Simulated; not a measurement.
Results of a calculation; reference values are marked as such.
All-electron atom: Am IV in [Hg] 5f(up 3.5, down 3.5) 6p(up 2.75, down 2.25) (fractional occupations, a model configuration). Level of theory: scalar-relativistic Kohn-Sham, PBE, spin-polarised, spherical densities, finite nucleus; Fermi nuclear charge, rms radius 5.9048 fm (a radial shooting solver on a logarithmic mesh with Libxc functionals).

Radial electron density D(r) = 4 pi r^2 rho(r):

```
   r/bohr * D(r) (the largest magnitude, 187, reaches the edge; | marks zero)
 0.001474 |           *
 0.001982 |                *
 0.002644 |                      *
 0.003555 |                            *
 0.004779 |                                  *
 0.006374 |                                       *
  0.00857 |                                        *
  0.01143 |                                      *
  0.01537 |                                   *
  0.02066 |                                     *
  0.02756 |                                              *
  0.03705 |                                                      *
  0.04941 |                                                    *
  0.06644 |                                           *
  0.08932 |                                               *
   0.1191 |                                                    *
   0.1602 |                                       *
   0.2136 |                                 *
   0.2872 |                                      *
   0.3862 |                        *
    0.515 |             *
   0.6925 |           *
   0.9236 |       *
    1.242 |    *
    1.669 | *
    2.227 |*
    2.994 *
    3.993 *
    5.368 *
```

D(r) has 4 maxima, at r = 0.00804, 0.0405, 0.114, 0.278 bohr, and minima at 0.0164, 0.0714, 0.199 bohr, inside which lie 1.83, 10.81, 30.15 electrons.

Timing: the run behind this took 1.4 s of wall time on one thread (processor not recorded).
